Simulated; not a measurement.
`COB(C)N` + `[Cl][Al]([Br])[Br]` → `COB(C)Br` + `[NH2][Al]([Cl])[Br]`  (redistribution)

Computed with an electronic-structure code on PBE0-D4/def2-TZVP structures; ΔE is electronic, products minus reactants. CBS: MP2 limit from def2 TZ/QZ plus the TZ coupled-cluster correction, frozen cores. DFT in def2-TZVPP. B3LYP here is the variant with VWN-RPA as its local correlation; programs differ in this. For Br outer-core shells are correlated without core-valence functions, which leaves a few kJ/mol of doubt a bond. Scalar relativity is left out up to krypton. Each species was taken in one conformer, which may not be the lowest.

`COB(C)N`:

Cartesian coordinates in Å:
```
C 1.656 -0.150 0.917
O 0.273 -0.128 1.158
B -0.634 0.009 0.133
C -0.196 0.145 -1.376
N -1.986 0.018 0.514
H 2.006 0.786 0.467
H 2.162 -0.281 1.874
H 1.942 -0.977 0.258
H 0.377 -0.728 -1.703
H -1.045 0.254 -2.054
H 0.457 1.011 -1.523
H -2.739 0.111 -0.141
H -2.273 -0.070 1.474
```

`[Cl][Al]([Br])[Br]`:

```xyz
4

Cl    0.300    1.733   -1.161
Al    0.005    0.029   -0.020
Br   -2.049   -0.795    0.229
Br    1.744   -0.967    0.952
```

`COB(C)Br`:

```xyz
11

C     1.467   -0.026   -1.308
O     0.693    0.338   -0.183
B    -0.477   -0.174    0.208
C    -1.199    0.357    1.482
Br   -1.330   -1.613   -0.811
H     2.474   -0.264   -0.966
H     1.041   -0.884   -1.829
H     1.515    0.828   -1.987
H    -0.621    1.138    1.979
H    -1.380   -0.457    2.190
H    -2.184    0.757    1.223
```

`[NH2][Al]([Cl])[Br]`:

Cartesian coordinates in Å:
```
N -0.730 0.569 -0.483
Al 0.466 -0.410 0.332
Cl -0.077 -2.248 1.146
Br 2.579 0.312 0.500
H -1.696 0.310 -0.596
H -0.542 1.466 -0.899
```

```csv
level,ΔE (kcal/mol),difference from CCSD(T)/CBS
PBE-D4,16.9,-0.1
r2SCAN-D4,17.2,0.2
B3LYP-D4,17.3,0.3
ωB97X-V,17.4,0.4
B2PLYP,17.0,0.0
PBE,16.9,-0.1
r2SCAN,17.2,0.2
SCS-MP2/def2-TZVPP,16.4,-0.6
CCSD/def2-TZVPP,17.1,0.1
CCSD(T)/def2-TZVPP,16.6,-0.4
HF/def2-QZVPP,19.6,2.6
MP2/def2-QZVPP,16.4,-0.6
SCS-MP2/def2-QZVPP,16.6,-0.4
HF/CBS(def2),19.6,2.6
MP2/CBS(def2),16.6,-0.4
CCSD/CBS(def2),17.6,0.6
CCSD(T)/CBS,17.0,0
```

Largest T1 diagnostic among the species: 0.011.

In def2-TZVPP, CCSD(T) changes the Hartree–Fock value by −3.0 kcal/mol (the triples alone add −0.5 kcal/mol) and MP2 changes it by −3.5 kcal/mol. From PBE to PBE0 (25 % exact exchange), in def2-TZVPP and without D4, ΔE moves by +1.1 kcal/mol.

CCSD(T)/CBS has its own doubt, a few kJ/mol and more with outer-core shells, so smaller differences from it don't rank the levels.

Wall-clock times of runs on species here (4 to 13 atoms): PBE-D4/def2-TZVPP single point (4 runs), 2 to 7.5 s each on 2 to 4 threads; r2SCAN-D4/def2-TZVPP single point (4 runs), 3.8 to 18 s each on 2 to 4 threads; B3LYP-D4/def2-TZVPP single point (4 runs), 4.3 to 21 s each on 2 to 4 threads; wB97X-V/def2-TZVPP single point (4 runs), 6.5 to 23 s each on 2 to 4 threads; PBE0-D4/def2-TZVP relaxation (4 runs), 24 to 40 s each on 2 to 4 threads, plus one NVIDIA H100 GPU for one of the runs; PBE0-D4/def2-TZVP vibrational analysis (3 runs), 1.7 to 5.1 min each on 2 to 4 threads. The processor was AMD EPYC 7R13 (where recorded). Some hosts and some GPUs were shared, and the program was a development build.
